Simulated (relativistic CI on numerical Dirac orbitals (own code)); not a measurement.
Fl⁷¹⁺: q coefficients and field-shift factors

Computed by Dirac-Coulomb-Breit CI, KLI orbitals optimised for each configuration, derivatives by finite differences, unscaled Slater integrals, QED left out (own radial code, finite nucleus).

Configurations in the expansion (outside the closed core [Ar] 3d10): 4s2 4p6 4d7, 4s2 4p6 4d6 4f, 4s2 4p5 4d8, 4s2 4p4 4d9, 4s 4p6 4d8, 4s2 4p6 4d6 5s, 4p6 4d9, 4s 4p5 4d9. Levels of other configurations are missing.

With x = (α/α₀)² − 1 an excitation energy changes as ω = ω₀ + qx; K = 2q/ω₀ is the relative enhancement. Terms are leading LS components, so labels can repeat. The field-shift factor is F = δν/δ⟨r²⟩ for the transition from the lowest level.

Lowest level 4s2 4p6 4d7 4F_9/2.

| Level | ω₀ (cm⁻¹) | q (cm⁻¹) | K | F (GHz/fm²) |
| --- | --- | --- | --- | --- |
| 4s2 4p6 4d7 2P_3/2 | 71599 | 7117 | 0.199 | -5.88 |
| 4s2 4p6 4d7 2D_5/2 | 120993 | 10890 | 0.18 | 5.78 |
| 4s2 4p6 4d7 4F_7/2 | 1331638 | 1.427e+06 | 2.14 | 482 |
| 4s2 4p6 4d7 4F_9/2 | 1370440 | 1.421e+06 | 2.07 | 484 |
| 4s2 4p6 4d7 4P_3/2 | 1388255 | 1.431e+06 | 2.06 | 485 |
| 4s2 4p6 4d7 4P_5/2 | 1405056 | 1.433e+06 | 2.04 | 484 |
| 4s2 4p6 4d7 2P_1/2 | 1407668 | 1.431e+06 | 2.03 | 473 |
| 4s2 4p6 4d7 2H_11/2 | 1424040 | 1.418e+06 | 1.99 | 491 |
| 4s2 4p6 4d7 2F_7/2 | 1466638 | 1.428e+06 | 1.95 | 487 |
| 4s2 4p6 4d7 2F_5/2 | 1481264 | 1.426e+06 | 1.92 | 488 |
| 4s2 4p6 4d7 2D_3/2 | 1592565 | 1.433e+06 | 1.8 | 496 |
| 4s2 4p6 4d7 4F_5/2 | 2703454 | 2.853e+06 | 2.11 | 963 |
| 4s2 4p6 4d7 4P_3/2 | 2729565 | 2.857e+06 | 2.09 | 959 |

At this charge energies of transitions that change n are usually good to better than 1 %, and those within a shell (Δn = 0) to a few per cent.
